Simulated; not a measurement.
Program: an electronic-structure code.

A structure relaxed at PBE0-D4/def2-TZVP, charge 0, multiplicity 1:

Cartesian coordinates in Å:
```
O 0.008 1.546 -0.459
C -0.169 0.357 0.197
F -0.647 0.598 1.476
C -1.225 -0.415 -0.565
F -1.375 -1.668 -0.018
C 1.132 -0.414 0.346
F 2.105 0.461 0.790
H 0.804 1.963 -0.109
H -0.927 -0.519 -1.611
H -2.173 0.123 -0.497
H 1.021 -1.219 1.072
H 1.448 -0.812 -0.622
```

Q: Give its formula and SMILES.

A: C3H5F3O, `OC(F)(CF)CF`.

Q: Summarise the bond lengths by kind.

A: 1 × C–O 1.370 Å; 1 × H–O 0.965 Å; 3 × C–F 1.375 to 1.387 Å; 2 × C–C 1.514 to 1.519 Å; 4 × C–H 1.090 to 1.093 Å.

Wall times of runs on this molecule (12 atoms): PBE0-D4/def2-TZVP relaxation, 33 s; PBE0-D4/def2-TZVP vibrational analysis, 3.3 min. They ran on 4 threads of Arm Neoverse V2. The hosts were shared, and the program was a development build.
